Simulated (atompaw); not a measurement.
## How hard is this Be (Z = 4) PAW (atompaw) potential?

- Element: Be
- Generator: atompaw 4.2.0.5
- Type: PAW
- Functional: PBEsol
- Relativity: scalar-relativistic
- Frozen core: none
- Valence charge: 4
- Reference configuration: 1s2 2s0 2p0 (charge +2)
- Partial waves: 1s (bound): rc 0.45 bohr; 2s (bound, empty): rc 1.00 bohr; 2p (bound, empty): rc 2.65 bohr; 2p channel at -0.75 Ry: rc 2.50 bohr; 3d channel at 0.35 Ry: rc 2.65 bohr
- Local potential: troulliermartins scheme with l = 3 at -0.5 Ry, radius 1.90 bohr
- Core correction: none
- Augmentation charge: sinc compensation charge, radius 2.05 bohr; PAW radius 2.65 bohr; waves and projectors: custom rrkj gramschmidtortho

The pseudo-atom Hamiltonian at the reference potential is diagonalised in spherical Bessel functions j_l(qr) that vanish at 20 bohr, with q² up to the cutoff. All-electron valence levels (Ry): 1s -9.6571, 2s -1.5208, 2p -1.2582.

**Question.** How do the lowest levels (Ry) of each channel move with the cutoff, and are there ghosts?

**Answer.**

```csv
cutoff (Ry),s #1,s #2,s #3,p #1,p #2,d #1,d #2,f #1,f #2,Σ f·Δε (mRy)
8,-7.2468,-1.0714,-0.4550,-1.2544,-0.4978,-0.4545,-0.2530,-0.2495,-0.1330,4820.4
18,-8.2529,-1.1903,-0.4876,-1.2581,-0.5020,-0.4551,-0.2534,-0.2495,-0.1330,2808.3
35,-8.4459,-1.2418,-0.5016,-1.2582,-0.5020,-0.4551,-0.2534,-0.2495,-0.1330,2422.2
55,-8.6195,-1.3458,-0.5294,-1.2582,-0.5020,-0.4551,-0.2534,-0.2495,-0.1330,2075.0
90,-9.2347,-1.5128,-0.5674,-1.2582,-0.5020,-0.4551,-0.2534,-0.2495,-0.1330,844.7
140,-9.5725,-1.5200,-0.5686,-1.2582,-0.5020,-0.4551,-0.2534,-0.2495,-0.1330,168.9
230,-9.6538,-1.5207,-0.5690,-1.2582,-0.5020,-0.4551,-0.2534,-0.2495,-0.1330,6.3
400,-9.6570,-1.5208,-0.5690,-1.2582,-0.5020,-0.4551,-0.2534,-0.2495,-0.1330,0.0
```

Result: no extra level below or beside the all-electron valence levels (s, p, d, f tested); 10 mRy is reached at 230 Ry and 1 mRy at 300 Ry.

Timing: the atompaw run behind this needed 0.53 s (wall time) on one thread (processor not recorded).
